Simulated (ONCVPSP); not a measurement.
**Dy: ONCV pseudisation with PBEsol, scalar-relativistic reference atom.**

```json
{
  "Element": "dysprosium (Dy)",
  "Generator": "ONCVPSP 4.0.1",
  "Type": "optimised norm-conserving Vanderbilt (ONCV)",
  "Functional": "PBEsol",
  "Relativity": "scalar-relativistic",
  "Frozen core": "[Kr] 4d10",
  "Valence charge": "20",
  "Reference configuration": "4f9 5s2 5p6 5d1 6s2",
  "Partial waves": "5s+6s: rc 1.90 bohr, ncon 4, nbas 8, qcut 6.6 1/bohr, 2 projectors; 5p: rc 2.50 bohr, ncon 4, nbas 7, qcut 4.3 1/bohr, 1 projector; 5d: rc 0.70 bohr, ncon 4, nbas 7, qcut 14.3 1/bohr, 2 projectors, debl 3.3 Ha; 4f: rc 0.70 bohr, ncon 3, nbas 8, qcut 22.9 1/bohr, local",
  "Local potential": "the f channel",
  "Core correction": "polynomial model core, fcfact 0.25"
}
```

Does this generation succeed?

No. ONCVPSP 4.0.1 stopped with "oncvpsp: lschvkbb ERROR 3 2 100": the bound-state solver with the separable projectors failed. The 5d radius of 0.70 bohr lies inside the outermost node of the all-electron wave at 0.76 bohr.

Cost: the ONCVPSP run behind this lasted 1.6 s of wall time on one thread (processor not recorded).
